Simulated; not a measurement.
Fl, 114 electrons, occupied as [Rn] 5f14 6d9.75 7s2 7p2 7d0.25 (fractional occupations, a model configuration).

All-electron calculation, Dirac Kohn-Sham, LDA (Slater exchange, Perdew-Wang correlation), spin-unpolarised, spherical densities, point nucleus; open shells are shared between the two j in proportion to 2j + 1. Program: a radial shooting solver on a logarithmic mesh with Libxc functionals.

Energy parts (eV):
| part | energy |
|---|---|
| total | -1358828.43 |
| kinetic | 2045566.65 |
| electron-nucleus | -3864592.37 |
| Hartree | 479473.39 |
| exchange-correlation | -19276.10 |

Orbitals (lengths in bohr, moments of r in powers of bohr; r(max) is where P^2 peaks):
1s1/2: occ. 2; eigenvalue (eV) -202825.9; r(max) 0.004915; <1/r> 203.2
2s1/2: occ. 2; eigenvalue (eV) -41611.41; r(max) 0.03311; <1/r> 54.71
2p1/2: occ. 2; eigenvalue (eV) -40299.38; r(max) 0.02137; <1/r> 54.19
2p3/2: occ. 4; eigenvalue (eV) -28205.87; r(max) 0.03386; <1/r> 29.36
3s1/2: occ. 2; eigenvalue (eV) -11186.59; r(max) 0.09597; <1/r> 18.84
3p1/2: occ. 2; eigenvalue (eV) -10612.90; r(max) 0.08739; <1/r> 18.61
3p3/2: occ. 4; eigenvalue (eV) -7676.592; r(max) 0.1116; <1/r> 11.99
3d3/2: occ. 4; eigenvalue (eV) -6891.101; r(max) 0.08413; <1/r> 11.90
3d5/2: occ. 6; eigenvalue (eV) -6405.806; r(max) 0.08993; <1/r> 10.98
4s1/2: occ. 2; eigenvalue (eV) -3224.902; r(max) 0.2130; <1/r> 7.924
4p1/2: occ. 2; eigenvalue (eV) -2956.207; r(max) 0.2079; <1/r> 7.762
4p3/2: occ. 4; eigenvalue (eV) -2114.387; r(max) 0.2520; <1/r> 5.516
4d3/2: occ. 4; eigenvalue (eV) -1731.118; r(max) 0.2379; <1/r> 5.352
4d5/2: occ. 6; eigenvalue (eV) -1599.283; r(max) 0.2490; <1/r> 5.023
4f5/2: occ. 6; eigenvalue (eV) -1096.579; r(max) 0.2027; <1/r> 4.814
4f7/2: occ. 8; eigenvalue (eV) -1057.554; r(max) 0.2074; <1/r> 4.692
5s1/2: occ. 2; eigenvalue (eV) -855.4158; r(max) 0.4234; <1/r> 3.646
5p1/2: occ. 2; eigenvalue (eV) -736.9338; r(max) 0.4278; <1/r> 3.513
5p3/2: occ. 4; eigenvalue (eV) -491.7221; r(max) 0.5102; <1/r> 2.643
5d3/2: occ. 4; eigenvalue (eV) -329.4791; r(max) 0.5256; <1/r> 2.443
5d5/2: occ. 6; eigenvalue (eV) -295.6008; r(max) 0.5483; <1/r> 2.306
6s1/2: occ. 2; eigenvalue (eV) -165.7024; r(max) 0.8331; <1/r> 1.627
6p1/2: occ. 2; eigenvalue (eV) -122.5968; r(max) 0.8739; <1/r> 1.505
5f5/2: occ. 6; eigenvalue (eV) -103.1211; r(max) 0.5845; <1/r> 1.948
5f7/2: occ. 8; eigenvalue (eV) -95.7448; r(max) 0.5966; <1/r> 1.897
6p3/2: occ. 4; eigenvalue (eV) -69.1949; r(max) 1.067; <1/r> 1.134
6d3/2: occ. 3.9; eigenvalue (eV) -21.7398; r(max) 1.255; <1/r> 0.8810
7s1/2: occ. 2; eigenvalue (eV) -17.5533; r(max) 1.871; <1/r> 0.6081
6d5/2: occ. 5.85; eigenvalue (eV) -17.3432; r(max) 1.330; <1/r> 0.8144
7p1/2: occ. 0.666667; eigenvalue (eV) -8.4524; r(max) 2.182; <1/r> 0.4892
7p3/2: occ. 1.33333; eigenvalue (eV) -3.8822; r(max) 2.997; <1/r> 0.3371
7d3/2: occ. 0.1; eigenvalue (eV) -0.2829; r(max) 17.87; <1/r> 0.06525
7d5/2: occ. 0.15; eigenvalue (eV) -0.2786; r(max) 18.13; <1/r> 0.06292
6f5/2: occ. 0; eigenvalue (eV) -0.0666; r(max) 25.23; <1/r> 0.03930
6f7/2: occ. 0; eigenvalue (eV) -0.0666; r(max) 25.23; <1/r> 0.03930

The highest occupied level is 7d5/2 at -0.279 eV. The density falls to 0.001 e/bohr^3 at r = 4.72 bohr.

The run behind this took 0.36 s of wall time on one thread (processor not recorded).
